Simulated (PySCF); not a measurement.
## Relativistic effects on the NMR shieldings of `CC(C)C=[Se]`, C4H8Se

Molfile (atoms numbered from 1):
```
C4H8Se
     RDKit          3D

 13 12  0  0  0  0  0  0  0  0999 V2000
   -0.4879    1.3293    0.3787 C   0  0  0  0  0  0  0  0  0  0  0  0
    0.1394    0.0294   -0.1325 C   0  0  0  0  0  0  0  0  0  0  0  0
   -0.7466   -1.1787    0.1837 C   0  0  0  0  0  0  0  0  0  0  0  0
    1.4866   -0.1571    0.4847 C   0  0  0  0  0  0  0  0  0  0  0  0
    3.0232   -0.2538   -0.3515 Se  0  0  0  0  0  2  0  0  0  0  0  0
   -0.6234    1.3036    1.4721 H   0  0  0  0  0  0  0  0  0  0  0  0
   -1.4780    1.4784   -0.0791 H   0  0  0  0  0  0  0  0  0  0  0  0
    0.1396    2.1985    0.1324 H   0  0  0  0  0  0  0  0  0  0  0  0
    0.2731    0.1004   -1.2239 H   0  0  0  0  0  0  0  0  0  0  0  0
   -0.3118   -2.1076   -0.2136 H   0  0  0  0  0  0  0  0  0  0  0  0
   -1.7433   -1.0463   -0.2644 H   0  0  0  0  0  0  0  0  0  0  0  0
   -0.8811   -1.3010    1.2709 H   0  0  0  0  0  0  0  0  0  0  0  0
    1.4764   -0.2390    1.5844 H   0  0  0  0  0  0  0  0  0  0  0  0
  1  2  1  0
  2  3  1  0
  2  4  1  0
  4  5  2  0
  1  6  1  0
  1  7  1  0
  1  8  1  0
  2  9  1  0
  3 10  1  0
  3 11  1  0
  3 12  1  0
  4 13  1  0
M  END
```

Calculated values (PySCF 2.14.0): GIAO shieldings, PBE0/pcJ-1 (dyall-v2z on Se), gas phase, Gaussian nuclear model, PBE0-D3(BJ)/def2-SVP geometry.

Equivalent atoms are averaged.

Isotropic shieldings, Schrödinger Hamiltonian:
```tsv
atoms	σ (ppm)
Se5	-758
C1/C3	162.1
C2	124.8
C4	-120.9
H6/H7/H8/H10/H11/H12	30.12
H9	28.16
H13	19.45
```

(1) How do these values change with scalar relativity and with spin–orbit coupling?

(2) How much does spin–orbit coupling lower the total energy, and what happens to the HOMO–LUMO gap?

Results:

(1) 
| atoms | place against the nearest atom past Zn | scalar change | spin change | σ, full (ppm) |
| --- | --- | --- | --- | --- |
| Se5 | itself | -141 | +385 | -514 |
| C1/C3 | 3 bonds away | 0.0 | +10.0 | 172.1 |
| C2 | 2 bonds away | 0.0 | -10.2 | 114.6 |
| C4 | bonded | -1.8 | +22.0 | -100.7 |
| H6/H7/H8/H10/H11/H12 | 4 bonds away | 0.00 | +0.21 | 30.32 |
| H9 | 3 bonds away | -0.02 | -0.21 | 27.93 |
| H13 | 2 bonds away | -0.09 | -6.85 | 12.50 |

Scalar change: spin-free X2C less non-relativistic. Spin change: spin–orbit X2C less spin-free X2C; at a heavy nucleus it also holds the spin-dependent field terms, which shield all compounds of the element alike (a few ppm at F already). Among H and C the largest spin change is at C4 (bonded): shielded by 22.0 ppm, so its chemical shift falls against a spin-free estimate.

(2) With screened-nuclear spin–orbit coupling the energy falls by 1.8 eV, nearly all of it in the cores of the heavy atoms; the gap goes from 3.79 to 3.80 eV.

Timing: 3 timed runs behind this (PBE0/pcJ-1 Se:dyall-v2z NMR shielding; inputs of 13 atoms) needed 48 s to 3.3 min of wall time each, on one thread of Arm Neoverse V2. The hosts were shared, so the times are rough.
